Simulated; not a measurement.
Np44+, 49 electrons, occupied as [Kr] 4d10 4f3. All-electron calculation, non-relativistic Kohn-Sham, TPSS, spin-polarised, spherical densities, point nucleus; open shells are filled with parallel spins first (spin-orbit coupling, left out, can overturn this in heavy ions); meta-GGA in the generalised Kohn-Sham scheme; relativity is left out, which matters for an element this heavy. Program: a radial shooting solver on a logarithmic mesh with Libxc functionals.

Normalised radial functions P(r) = r R(r), r in bohr:

```
   r/bohr * 4d down (the largest magnitude, 1.95, reaches the edge; | marks zero)
0.0005383                             *
0.0006843                             *
0.0008699                             *
 0.001106                             *
 0.001406                             *
 0.001787                             *
 0.002272                             *
 0.002888                             *
 0.003701                             *
 0.004705                             *
 0.005981                             *
 0.007604                             *
 0.009666                             *
  0.01229                             |*
  0.01562                             |*
  0.01986                             | *
  0.02525                             |  *
  0.03209                             |    *
   0.0408                             |       *
  0.05186                             |          *
  0.06593                             |              *
  0.08382                             |                *
   0.1066                             |               *
   0.1355                             |        *
   0.1736                         *   |
   0.2207           *                 |
   0.2805  *                          |
   0.3566   *                         |
   0.4533           *                 |
   0.5763                     *       |
   0.7326                           * |
   0.9314                             *
```

4d down: eigenvalue -2429.9 eV, 1 radial node at r = 0.162 bohr, <r> = 0.324 bohr, 90 % of the charge inside 0.471 bohr.

Cost: the run behind this took 0.16 s (wall time) on one thread (processor not recorded).
